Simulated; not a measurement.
Values are calculated unless marked as measured or tabulated.
Species: the curium ion Cm83+. Configuration: [Ne] 3s2 3p1.

Code: a radial shooting solver on a logarithmic mesh with Libxc functionals. Model: scalar-relativistic Kohn-Sham, exchange-only PBE, spin-polarised, spherical densities, finite nucleus; open shells are filled with parallel spins first (spin-orbit coupling, left out, can overturn this in heavy ions); Fermi nuclear charge, rms radius 5.8153 fm.

Energy parts (hartree):
total: -21420.1571
kinetic: 27196.5639
electron-nucleus: -49837.6274
Hartree: 1434.0138
exchange: -213.1073

Orbitals (lengths in bohr, moments of r in powers of bohr; r(max) is where P^2 peaks):
| orbital | occ. | eigenvalue (hartree) | <r^2> | <r^4> | <r> | r(max) |
|---|---|---|---|---|---|---|
| 1s up | 1 | -5037.408 | 0.0002314 | 1.552e-07 | 0.01280 | 0.007509 |
| 1s down | 1 | -5037.201 | 0.0002314 | 1.552e-07 | 0.01280 | 0.007509 |
| 2s up | 1 | -1192.907 | 0.003365 | 0.00001978 | 0.05316 | 0.04494 |
| 2s down | 1 | -1192.744 | 0.003364 | 0.00001976 | 0.05315 | 0.04495 |
| 2p up | 3 | -1030.677 | 0.003048 | 0.00001836 | 0.04991 | 0.03876 |
| 2p down | 3 | -1030.455 | 0.003047 | 0.00001835 | 0.04991 | 0.03877 |
| 3s up | 1 | -483.9031 | 0.01918 | 0.0005422 | 0.1295 | 0.1227 |
| 3s down | 1 | -483.0951 | 0.01919 | 0.0005429 | 0.1295 | 0.1227 |
| 3p up | 1 | -437.2338 | 0.02003 | 0.0006094 | 0.1315 | 0.1245 |
| 3p down | 0 | -436.4380 | 0.02005 | 0.0006106 | 0.1315 | 0.1245 |

The highest occupied level is 3p up at -11897.7 eV. The electron density at the nucleus is 9.628e+06 e/bohr^3 (large components only). The density falls to 0.001 e/bohr^3 at r = 0.41 bohr. For comparison, the ionisation energy in NIST's Atomic Spectra Database is 12950 eV (theoretical). In exact Kohn-Sham theory the highest level is minus the ionisation energy, but local and semilocal functionals leave it too shallow, through self-interaction and a potential that decays too fast; potentials with the right tail come closer. Summed over all electrons, <r^2> = 0.08388 bohr^2, which gives a Langevin (diamagnetic) susceptibility term of -0.0664 x 10^-6 cm^3/mol. Spin moment in Bohr magnetons: 1. The spin density at the nucleus is -252.2 e/bohr^3 (1s -268.8, 2s 22.8, 3s -6.1).

The run behind this needed 0.1 s on one thread (processor not recorded).
